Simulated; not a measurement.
All-electron atom: Bk+ in [Hg] 5f9 6p4 7s1 7p2 (not the ground configuration).

All-electron calculation, scalar-relativistic Kohn-Sham, exchange-only B88, spin-polarised, spherical densities, point nucleus; open shells are filled with parallel spins first (spin-orbit coupling, left out, can overturn this in heavy ions). Program: a radial shooting solver on a logarithmic mesh with Libxc functionals.

Energy parts (hartree):
total: -32071.5517
kinetic: 38747.7704
electron-nucleus: -82085.3223
Hartree: 11781.8954
exchange: -515.8952

Orbitals (lengths in bohr, moments of r in powers of bohr):
| orbital | occ. | eigenvalue (hartree) | <r^2> | <r> |
|---|---|---|---|---|
| 1s up | 1 | -4865.592 | 0.0002237 | 0.01257 |
| 1s down | 1 | -4865.588 | 0.0002237 | 0.01257 |
| 2s up | 1 | -929.0902 | 0.003321 | 0.05275 |
| 2s down | 1 | -929.0874 | 0.003321 | 0.05275 |
| 2p up | 3 | -755.4777 | 0.003068 | 0.04999 |
| 2p down | 3 | -755.4739 | 0.003068 | 0.04999 |
| 3s up | 1 | -238.9204 | 0.02130 | 0.1363 |
| 3s down | 1 | -238.8952 | 0.02130 | 0.1363 |
| 3p up | 3 | -191.3814 | 0.02340 | 0.1419 |
| 3p down | 3 | -191.3547 | 0.02340 | 0.1419 |
| 3d up | 5 | -153.7605 | 0.01958 | 0.1295 |
| 3d down | 5 | -153.7391 | 0.01958 | 0.1295 |
| 4s up | 1 | -63.13319 | 0.09720 | 0.2935 |
| 4s down | 1 | -63.11417 | 0.09721 | 0.2936 |
| 4p up | 3 | -47.65678 | 0.1154 | 0.3188 |
| 4p down | 3 | -47.63998 | 0.1154 | 0.3188 |
| 4d up | 5 | -33.34447 | 0.1251 | 0.3299 |
| 4d down | 5 | -33.32582 | 0.1250 | 0.3298 |
| 4f up | 7 | -18.59689 | 0.1204 | 0.3215 |
| 4f down | 7 | -18.57001 | 0.1202 | 0.3214 |
| 5s up | 1 | -14.79743 | 0.4039 | 0.6012 |
| 5s down | 1 | -14.71304 | 0.4023 | 0.6000 |
| 5p up | 3 | -9.90557 | 0.5201 | 0.6808 |
| 5p down | 3 | -9.79872 | 0.5170 | 0.6788 |
| 5d up | 5 | -5.10635 | 0.7108 | 0.7912 |
| 5d down | 5 | -4.97500 | 0.7039 | 0.7874 |
| 6s up | 1 | -2.65931 | 1.920 | 1.312 |
| 6s down | 1 | -2.47768 | 1.929 | 1.315 |
| 6p up | 3 | -1.48419 | 2.941 | 1.619 |
| 6p down | 1 | -1.31359 | 2.993 | 1.633 |
| 5f up | 7 | -0.77491 | 1.664 | 1.173 |
| 5f down | 2 | -0.61048 | 1.668 | 1.171 |
| 7s up | 1 | -0.50918 | 11.39 | 3.197 |
| 7s down | 0 | -0.37025 | 11.87 | 3.251 |
| 7p up | 2 | -0.29586 | 19.27 | 4.157 |

The highest occupied level is 7p up at -8.051 eV. The configuration is held as typed, so some empty levels lie below it. The density falls to 0.001 e/bohr^3 at r = 5.39 bohr.

Cost: the calculation behind this needed 0.51 s on one thread (processor not recorded).
